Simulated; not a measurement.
Results of a calculation; reference values are marked as such.
Exchange energies: the exact (Fock) value of the Kohn-Sham orbitals and density-functional approximations, as 100 (|E| - |E exact|)/|E exact|, negative where the magnitude is too small. Species: Cn [Rn] 5f14 6d10 7s2; Mt4+ [Rn] 5f14 6d5; Mn [Ar] 3d5 4s2. Code: a radial shooting solver on a logarithmic mesh with Libxc functionals. Model: non-relativistic Kohn-Sham, exchange-only LDA, spin-polarised, spherical densities, point nucleus. Every spin shell is full or empty, so the densities are truly spherical. Functionals are evaluated on that one density, not self-consistently.

functional             Cn      Mt4+        Mn
exact (hartree)  -595.045  -568.525  -50.7652
LDA                 -3.28     -3.32     -6.39
B88                 +0.03     +0.03     +0.27
PBE                 -0.35     -0.35     -0.23
PBEsol              -1.59     -1.60     -2.73
RPBE                -0.26     -0.26     +0.15
PW86                -0.52     -0.51     +0.52
AM05                -3.14     -3.17     -5.73
SOGGA               -1.59     -1.61     -2.76
G96                 +0.46     +0.46     +0.44
revTPSS             -0.89     -0.90     -0.46
r2SCAN              -0.27     -0.26     +0.14
MS2                 -0.70     -0.70     0.00
Tao-Mo              -0.84     -0.84     -0.22
TASK                -1.61     -1.61     -2.71

Timing: 3 timed runs behind this took 0.11 to 0.25 s of wall time each, on one thread (processor not recorded).
